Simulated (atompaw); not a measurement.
**Logarithmic derivatives: Mo (Z = 42), PAW (atompaw)**

Mo (Z = 42), PAW, made with atompaw 4.2.0.5 (LDA (PW92), scalar-relativistic). Core [Ar] 3d10, reference 4s2 4p6 4d5 5s0 5p1. Waves: 4s (bound); 5s (bound, empty); 4p (bound); 5p (bound); 4d (bound); 4d channel at 2.4 Ry. Local part: troulliermartins scheme with l = 3 at 0 Ry, radius 2.25 bohr. Core correction: smooth core density matched at 1.90 bohr. Augmentation charge: besselshape compensation charge, radius 2.30 bohr; PAW radius 2.60 bohr; waves and projectors: bloechl.

The phase is arctan(r·u′/u) with u = r·R(r), unwrapped; energies in Ry, scanned from -7 to 5 Ry. A pole is an energy at which the radial function vanishes at the test radius. The pseudo phase is shifted by a multiple of π to meet the all-electron one at the reference energy, and phase errors are pseudo minus all-electron; the curves can meet again beyond the range given. Levels narrower than the energy grid can be missing from the lists of poles.

**Question.** For each channel, where are the poles, and over which energies does the pseudopotential scatter like the atom?

**Answer.**

```tsv
channel	radius (bohr)	reference energy (Ry)	poles, all-electron	poles, pseudo	unbroken range about the reference energy with phases within 0.05 rad	phase error 1 Ry above the reference energy (rad)
s	2.62	-0.38	-4.80, 2.54	-4.80, 2.19	below 2.6	-0.011
p	2.62	-0.14	-2.84, 3.77	-2.84, 3.57	the whole range	-0.009
d	2.62	-0.38	0.13	0.13	the whole range	-0.000
```

Phases in the s channel:

```csv
E (Ry),all-electron,pseudo
-7.00,1.410,1.410
-6.52,1.402,1.401
-6.04,1.391,1.391
-5.56,1.375,1.374
-5.08,1.323,1.322
-4.60,-1.720,-1.721
-4.12,-1.766,-1.767
-3.64,-1.791,-1.792
-3.16,-1.816,-1.817
-2.68,-1.848,-1.850
-2.20,-1.892,-1.894
-1.72,-1.959,-1.961
-1.24,-2.075,-2.076
-0.76,-2.320,-2.321
-0.28,-2.967,-2.967
0.20,-3.916,-3.924
0.68,-4.343,-4.355
1.16,-4.519,-4.535
1.64,-4.612,-4.634
2.12,-4.673,-4.704
2.60,-4.718,-4.766
3.08,-4.755,-4.838
3.56,-4.790,-4.963
4.04,-4.827,-5.422
4.52,-4.869,-7.259
5.00,-4.925,-7.648
```

The atompaw run behind this took 6.3 s of wall time on one thread (processor not recorded).
